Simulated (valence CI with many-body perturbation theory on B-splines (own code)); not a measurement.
E1 line list for Pa76+

Method: configuration interaction combined with many-body perturbation theory (CI+MBPT): five valence electrons over a frozen Dirac-Fock core [Ne], a basis of 11 s, 11 p, 10 d, 8 f, 5 g, 2 h functions for each j, with the one-electron correlation potential Σ1 (screened to all orders), the two-electron term Σ2, the three-electron term Σ3, Breit, model QED; selected single and double excitations, second order for the rest, scaled by the run's own slope (own B-spline code, finite nucleus).

No measured spectrum was set against this ion. As an estimate, large intervals hold to a few tenths of a per cent, small ones and those within an open d or f shell to about a per cent. Among the levels kept, up to 3300 cm⁻¹ of a level comes from second order outside the variational space, and about a tenth of that is noise between levels of different J, which matters for small intervals.

Lines 201 to 250 of 593 in falling wavelength, among levels below 2918.0 eV, chosen from the strongest by gf and those to the six lowest levels. Wavelengths and rates use the calculated energies. Electric multipoles are in the length gauge, E1 and E2 with the static RPA response of the core. Weak lines are less certain than strong ones. Lines between different terms over intervals too small for the method are left out, as are lines whose strength nearly cancels. The highest levels of a list are the least certain.

Levels are named by their leading jj configuration (3d3/2^4 stands for four electrons in 3d with j = 3/2), which in mixed levels can hold well under half, so a name can repeat and another be missing. Letters in brackets count levels of one name in rising energy.

```csv
λ vac (Å),Upper,Lower,A (s⁻¹),log gf,Branch %
22.28,(3s 3p1/2 3p3/2^2 3d5/2) J=5/2 [c],(3s 3p1/2 3p3/2^3) J=3/2 [a],8.57e+11,-0.42,8.8
22.26,(3s^2 3p1/2 3d5/2^2) J=7/2,(3s^2 3p1/2 3p3/2 3d5/2) J=7/2 [a],5.06e+11,-0.52,26.2
22.23,(3s 3p1/2^2 3p3/2 3d5/2) J=7/2 [b],(3s 3p1/2^2 3p3/2^2) J=5/2,4.35e+11,-0.59,7.1
22.23,(3s^2 3p3/2 3d3/2 3d5/2) J=9/2 [b],(3s^2 3p3/2^2 3d3/2) J=7/2,1.75e+12,0.11,8.5
22.15,(3s^2 3p3/2 3d3/2 3d5/2) J=3/2 [b],(3s^2 3p3/2^2 3d3/2) J=5/2,1.83e+11,-1.27,0.9
22.10,(3s^2 3p3/2 3d3/2 3d5/2) J=5/2 [d],(3s^2 3p3/2^2 3d3/2) J=3/2 [a],1.62e+11,-1.15,0.7
22.07,(3s 3p1/2^2 3d3/2 3d5/2) J=5/2 [b],(3s 3p1/2^2 3p3/2 3d3/2) J=5/2 [a],2.37e+11,-0.98,25.5
21.91,(3s 3p1/2 3p3/2^2 3d5/2) J=3/2 [d],(3s 3p1/2 3p3/2^3) J=5/2,2.05e+11,-1.23,1.3
21.71,(3s^2 3p1/2 3p3/2 3d5/2) J=1/2,(3s^2 3p1/2 3p3/2^2) J=3/2,1.30e+11,-1.74,9.5
18.34,(3s^2 3p1/2 3p3/2^2) J=5/2,(3s^2 3p1/2^2 3d3/2) J=3/2,3.24e+09,-3.01,62.5
12.72,(3s 3p1/2^2 3p3/2 3d3/2) J=5/2 [a],(3s^2 3p1/2^2 3d5/2) J=5/2,4.81e+08,-4.16,0.4
12.53,(3s 3p1/2^2 3p3/2 3d3/2) J=7/2,(3s^2 3p1/2^2 3d5/2) J=5/2,5.35e+10,-2.00,44.9
12.26,(3s 3p1/2^2 3p3/2 3d3/2) J=3/2 [b],(3s^2 3p1/2^2 3d5/2) J=5/2,8.04e+09,-3.14,0.3
12.16,(3s 3p1/2^2 3p3/2 3d3/2) J=5/2 [b],(3s^2 3p1/2^2 3d5/2) J=5/2,1.15e+10,-2.81,0.3
11.77,(3s^2 3p1/2 3d3/2^2) J=5/2,(3s^2 3p1/2^2 3d5/2) J=5/2,3.02e+09,-3.42,0.0
11.14,(3s^2 3p1/2 3d3/2^2) J=3/2,(3s^2 3p1/2^2 3d5/2) J=5/2,1.29e+10,-3.02,0.0
10.77,(3s 3p1/2 3p3/2^2 3d5/2) J=7/2 [a],(3s^2 3p1/2 3p3/2 3d5/2) J=5/2 [b],1.08e+12,-0.82,27.7
10.58,(3s 3p1/2 3p3/2^2 3d5/2) J=7/2 [a],(3s^2 3p1/2 3p3/2 3d5/2) J=5/2 [a],4.39e+11,-1.23,11.2
10.56,(3s 3p1/2 3p3/2^2 3d5/2) J=9/2 [b],(3s^2 3p1/2 3p3/2 3d5/2) J=7/2 [b],1.37e+12,-0.64,43.5
10.53,(3s 3p1/2 3p3/2^2 3d3/2) J=5/2 [b],(3s^2 3p1/2 3p3/2 3d3/2) J=3/2 [b],1.48e+12,-0.83,9.1
10.48,(3s 3p1/2 3p3/2^3) J=3/2 [a],(3s^2 3p1/2 3p3/2^2) J=1/2,1.71e+11,-1.95,2.7
10.43,(3s 3p1/2 3p3/2^2 3d5/2) J=1/2 [b],(3s^2 3p1/2 3p3/2 3d5/2) J=3/2 [b],2.18e+12,-1.15,38.0
10.42,(3s 3p1/2 3p3/2^2 3d5/2) J=9/2 [a],(3s^2 3p1/2 3p3/2 3d5/2) J=7/2 [a],3.03e+12,-0.31,95.5
10.42,(3s 3p1/2 3p3/2^2 3d3/2) J=1/2 [a],(3s^2 3p1/2 3p3/2 3d3/2) J=1/2 [a],3.28e+12,-0.97,75.6
10.40,(3s 3p1/2 3p3/2^2 3d3/2) J=5/2 [a],(3s^2 3p1/2 3p3/2 3d3/2) J=3/2 [a],1.39e+12,-0.87,38.7
10.38,(3s 3p1/2 3p3/2^2 3d5/2) J=7/2 [a],(3s^2 3p1/2 3p3/2 3d5/2) J=7/2 [a],2.22e+12,-0.54,56.7
10.38,(3s 3p1/2 3p3/2 3d3/2^2) J=3/2 [a],(3s 3p1/2^2 3p3/2 3d3/2) J=3/2 [b],8.92e+11,-1.24,50.0
10.37,(3s 3p1/2 3p3/2^2 3d3/2) J=3/2 [d],(3s^2 3p1/2 3p3/2 3d3/2) J=1/2 [b],1.49e+12,-1.02,6.6
10.36,(3p1/2^2 3p3/2^2 3d3/2) J=7/2,(3s^2 3p1/2 3d3/2^2) J=5/2,1.17e+12,-0.82,10.9
10.36,(3s 3p1/2 3p3/2^2 3d3/2) J=7/2 [b],(3s^2 3p1/2 3p3/2 3d3/2) J=5/2 [b],1.15e+12,-0.83,9.1
10.36,(3s 3p1/2 3p3/2^2 3d3/2) J=5/2 [c],(3s^2 3p1/2 3p3/2 3d3/2) J=3/2 [b],7.23e+11,-1.16,3.8
10.34,(3s 3p1/2 3p3/2^2 3d3/2) J=5/2 [a],(3s^2 3p1/2 3p3/2 3d3/2) J=5/2 [a],9.67e+11,-1.03,27.0
10.33,(3s 3p1/2 3p3/2^2 3d3/2) J=3/2 [a],(3s 3p1/2^2 3p3/2^2) J=3/2,1.69e+12,-0.97,53.8
10.30,(3s 3p1/2 3p3/2^3) J=3/2 [a],(3s^2 3p1/2 3p3/2^2) J=5/2,1.92e+11,-1.91,3.0
10.29,(3s 3p1/2^2 3p3/2 3d3/2) J=5/2 [a],(3s^2 3p1/2^2 3d3/2) J=3/2,3.67e+10,-2.46,33.7
10.29,(3s 3p1/2 3p3/2^2 3d5/2) J=11/2,(3s^2 3p1/2 3p3/2 3d5/2) J=9/2,2.48e+12,-0.33,98.3
10.28,(3s 3p1/2 3p3/2^2 3d5/2) J=1/2 [a],(3s^2 3p1/2 3p3/2 3d5/2) J=3/2 [a],3.22e+12,-0.99,68.7
10.27,(3s 3p1/2 3p3/2^2 3d5/2) J=9/2 [b],(3s^2 3p1/2 3p3/2 3d5/2) J=9/2,1.73e+12,-0.56,54.9
10.27,(3s 3p1/2 3p3/2^2 3d5/2) J=7/2 [b],(3s^2 3p1/2 3p3/2 3d5/2) J=5/2 [b],1.04e+12,-0.88,20.4
10.27,(3s 3p1/2^2 3p3/2 3d3/2) J=3/2 [a],(3s^2 3p1/2^2 3d3/2) J=3/2,3.40e+11,-1.67,77.8
10.26,(3s 3p1/2^2 3p3/2 3d5/2) J=5/2 [a],(3s^2 3p1/2^2 3d5/2) J=5/2,1.26e+12,-0.93,66.0
10.25,(3s 3p1/2^2 3p3/2^2) J=5/2,(3s^2 3p1/2^2 3p3/2) J=3/2,1.95e+12,-0.73,97.5
10.24,(3s 3p1/2^2 3p3/2 3d3/2) J=1/2 [a],(3s^2 3p1/2^2 3d3/2) J=3/2,4.06e+10,-2.89,35.6
10.23,(3s 3p1/2 3p3/2 3d3/2^2) J=5/2 [a],(3s 3p1/2^2 3p3/2 3d3/2) J=3/2 [b],7.77e+11,-1.14,30.7
10.21,(3s 3p1/2 3p3/2^2 3d3/2) J=7/2 [a],(3s^2 3p1/2 3p3/2 3d3/2) J=5/2 [a],4.08e+12,-0.29,76.4
10.21,(3s 3p1/2 3p3/2^2 3d5/2) J=9/2 [c],(3s^2 3p1/2 3p3/2 3d5/2) J=7/2 [b],2.99e+12,-0.33,37.0
10.20,(3s 3p1/2 3p3/2^2 3d3/2) J=5/2 [a],(3s 3p1/2^2 3p3/2^2) J=3/2,1.06e+12,-1.00,29.7
10.19,(3s 3p1/2 3p3/2^2 3d3/2) J=9/2,(3s^2 3p1/2 3p3/2 3d3/2) J=7/2,4.43e+12,-0.16,97.7
10.19,(3s 3p1/2 3p3/2^2 3d5/2) J=3/2 [b],(3s^2 3p1/2 3p3/2 3d5/2) J=5/2 [b],1.78e+12,-0.95,26.2
10.18,(3s 3p1/2^2 3p3/2 3d5/2) J=7/2 [a],(3s^2 3p1/2^2 3d5/2) J=5/2,2.29e+11,-1.54,19.7
```

How does gf follow from A for the line at 18.34 Å?

gf = 1.4992 × (2J+1)_upper × A / σ², with σ = 5453988 cm⁻¹ and 2J+1 = 6: gf = 0.000980.

Cost: the calculation behind this took 2.6 min on one thread of Arm Neoverse V1. The host was shared with other jobs, which can slow a run.
